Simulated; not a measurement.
Lv, 116 electrons, occupied as [Rn] 5f14 6d9 7s2 7p4 6f1 (a chosen configuration; the ground configuration is not known). All-electron calculation, non-relativistic Kohn-Sham, LDA (Slater exchange, Perdew-Wang correlation), spin-unpolarised, spherical densities, point nucleus; relativity is left out, which matters for an element this heavy. Program: a radial shooting solver on a logarithmic mesh with Libxc functionals.

Normalised radial functions P(r) = r R(r), r in bohr:

| r | 7f |
|---|---|
| 0.001131 | 0.0000 |
| 0.001661 | 0.0000 |
| 0.002439 | 0.0000 |
| 0.003581 | 0.0000 |
| 0.005257 | 0.0000 |
| 0.007718 | 0.0000 |
| 0.01124 | 0.0001 |
| 0.0165 | 0.0003 |
| 0.02423 | 0.0011 |
| 0.03557 | 0.0039 |
| 0.05222 | 0.0116 |
| 0.07667 | 0.0289 |
| 0.1126 | 0.0546 |
| 0.1653 | 0.0662 |
| 0.2426 | 0.0236 |
| 0.3562 | -0.0651 |
| 0.523 | -0.0960 |
| 0.7678 | 0.0026 |
| 1.127 | 0.1521 |
| 1.655 | 0.2437 |
| 2.43 | 0.2629 |
| 3.567 | 0.2457 |
| 5.195 | 0.2140 |
| 7.628 | 0.1806 |
| 11.2 | 0.1257 |
| 16.44 | -0.0327 |
| 24.14 | -0.1886 |
| 35.44 | -0.1205 |
| 52.03 | -0.0278 |
| 76.38 | -0.0031 |

7f (empty): eigenvalue -0.077 eV, 3 radial nodes at r = 0.271, 0.763, 15.5 bohr, <r> = 18.4 bohr, 90 % of the charge inside 34.5 bohr.

Time and hardware: the run behind this needed 0.28 s (wall time) on one thread (processor not recorded).
